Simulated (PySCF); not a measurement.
This PySCF input asks for the NMR shieldings of SMILES [CH2]([SiH2]CC#N)[GeH3], C$_{3}$H$_{9}$GeNSi; the geometry comes from GFN2-xTB.

```python
import basis_set_exchange as bse
import numpy as np
from pyscf import gto, dft
from pyscf.prop import nmr

atoms = """
N     1.993929    2.074973   -0.466109
C     1.807186    1.159566    0.195858
C     1.539322   -0.001503    0.979079
Si    0.610324   -1.307118   -0.084170
C    -0.714966   -0.407629   -1.096450
Ge   -1.918765    0.710738   -0.011040
H     2.479301   -0.405682    1.354407
H     0.925362    0.289761    1.833502
H     0.026519   -2.269604    0.858206
H     1.575832   -1.969017   -0.969473
H    -1.309997   -1.134188   -1.648781
H    -0.233445    0.235005   -1.833656
H    -2.539703   -0.088363    1.095479
H    -3.037754    1.257055   -0.842949
H    -1.207559    1.863995    0.614187
"""
names = dict.fromkeys(["N", "C", "Si", "Ge", "H"], "pcSseg-1")
basis = {el: gto.basis.parse(bse.get_basis(n, elements=[el], fmt="nwchem")) for el, n in names.items()}
mol = gto.M(atom=atoms, basis=basis, charge=0, verbose=0)
mf = dft.RKS(mol, xc="PBE0")
mf.grids.level = 2
mf.grids.alignment = dft.numint.BLKSIZE   # the property module wants whole blocks of grid points
mf.conv_tol = 1e-9
mf.kernel()

calc = nmr.RKS(mf)   # GIAO
C = mf.mo_coeff
Co = C[:, mf.mo_occ > 0]
resp = mf.gen_response(singlet=True, hermi=2)
def vind(x):   # induced exchange potential for any number of trial vectors
    d = np.einsum("pi,xij,qj->xpq", C, 2 * x.reshape(-1, C.shape[1], Co.shape[1]), Co, optimize=True)
    return np.einsum("xpq,pi,qj->xij", resp(d - d.transpose(0, 2, 1)), C, Co, optimize=True).ravel()
mo1, _ = nmr.rhf.solve_mo1(calc, with_cphf=vind)
sigma = calc.kernel(mo1)
for i, s in enumerate(sigma):   # ppm
    w = np.linalg.eigvalsh((s + s.T) / 2)
    print("%2d %-2s iso %8.1f  s11 %8.1f  s22 %8.1f  s33 %8.1f" % (i, mol.atom_pure_symbol(i), w.mean(), *w))
```

Q: What does it print?

A: 
```
 0 N  iso    -30.0  s11   -207.1  s22   -185.4  s33    302.7
 1 C  iso     64.6  s11    -51.1  s22    -45.8  s33    290.7
 2 C  iso    189.3  s11    178.3  s22    185.6  s33    204.0
 3 Si iso    387.7  s11    355.1  s22    382.4  s33    425.7
 4 C  iso    200.5  s11    194.4  s22    198.4  s33    208.8
 5 Ge iso   1570.5  s11   1501.5  s22   1520.0  s33   1690.0
 6 H  iso     30.1  s11     24.6  s22     27.4  s33     38.2
 7 H  iso     30.0  s11     26.7  s22     27.7  s33     35.8
 8 H  iso     27.4  s11     24.0  s22     25.2  s33     33.0
 9 H  iso     27.1  s11     23.0  s22     24.8  s33     33.4
10 H  iso     31.7  s11     25.2  s22     28.7  s33     41.3
11 H  iso     31.1  s11     26.6  s22     27.4  s33     39.1
12 H  iso     28.2  s11     21.5  s22     23.4  s33     39.8
13 H  iso     27.9  s11     21.0  s22     22.2  s33     40.5
14 H  iso     27.9  s11     20.4  s22     24.7  s33     38.8
```

These numbers come from an equivalent density-fitted implementation of the same equations, which agrees with the script to about 0.01 ppm for H and up to a few tenths of a ppm for heavy atoms, so last digits may differ.

Relativistic effects, spin–orbit coupling among them, are left out; they matter for Ge and for the light atoms bonded to it.

Size and cost of the density-fitted run: 178 basis functions, 49 s wall time on 1 thread of an Arm Neoverse N1, shared host; peak memory 0.87 GiB.
